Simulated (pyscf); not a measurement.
**Hydrogen shift: [HC≡C–C=CH₂]• (SMILES C#C[C]=C) → •HC=CH–C≡CH (SMILES [CH]=CC#C)**

Gas phase, doublet surface, charge 0. Bonds broken: C1–H4. Bonds formed: C2–H4. Optimised with ωB97X-D3(BJ)/def2-SVP in PySCF. Correlated levels are frozen-core, on RHF or UHF. ΔMP2 is the change of the MP2 total energy from the triple- to the quadruple-zeta basis.

Transition state (Å):

```xyz
7

C      0.3936     1.2554     0.3832
C     -0.1166     0.1551    -0.0816
H      0.9218     1.6968     1.2414
H     -0.1808     1.2060    -0.7920
C     -0.4778    -1.1940    -0.1004
C     -0.8320    -2.3523    -0.2082
H     -1.1404    -3.3798    -0.2920
```

One imaginary mode, 2215i cm⁻¹; descent along it reached the two sides named.

```json
[
 {"bond": "C1–H4", "change": "breaks", "reactant side (Å)": "1.100", "saddle": "1.309", "product side": "2.101"},
 {"bond": "C2–H4", "change": "forms", "reactant side (Å)": "2.106", "saddle": "1.270", "product side": "1.100"}
]
```

Electronic energies relative to the reactant's lowest minimum found (kcal/mol):

```csv
level,barrier,reaction energy,reverse barrier
ωB97X-D3(BJ)/def2-TZVP,58.6,+12.3,46.4
PBE/def2-TZVP,55.4,+17.8,37.6
r²SCAN/def2-TZVP,59.0,+16.5,42.5
B3LYP-D3(BJ)/def2-TZVP,59.4,+15.6,43.8
PBE0-D3(BJ)/def2-TZVP,57.8,+14.9,42.8
M06-2X/def2-TZVP,57.0,+11.2,45.8
ωB97M-D3(BJ)/def2-TZVP,57.9,+12.5,45.4
HF/def2-TZVP,75.7,+10.7,65.1
MP2/def2-QZVPP,43.3,+1.3,42.0
CCSD/def2-TZVPP,58.3,+9.2,49.1
CCSD(T)/def2-TZVPP,56.3,+9.7,46.6
CCSD(T)/def2-TZVPP + ΔMP2(QZVPP),55.4,+9.5,45.9
```

With CCSD(T)/def2-TZVPP + ΔMP2(QZVPP) energies and thermal terms (ideal gas, 1 atm, RRHO with modes under 100 cm⁻¹ raised to 100, one conformer, R ln 2 for rigid chiral ones), in kcal/mol:

```tsv
T (K)	ΔH‡	ΔG‡	ΔH	ΔG
298	52.4	52.0	+10.3	+10.5
600	52.3	51.5	+10.0	+10.8
900	52.1	51.2	+9.9	+11.1
1200	51.8	50.9	+9.9	+11.6
```

•HC=CH–C≡CH lies 12.5 kcal/mol over its isomer, the reactant (•HC=C=C=CH₂ is another resonance form of it), and other isomers may lie lower still (electronic energy, ωB97M-D3(BJ)). This is the saddle that the search found; another between the same sides may lie lower. The CCSD(T) − MP2 part came from the unnamed code, without density fitting, on the same reference. An open-shell T1 diagnostic exceeds 0.045. A UHF reference is spin-contaminated (<S²> up to 1.43), which harms MP2 most.
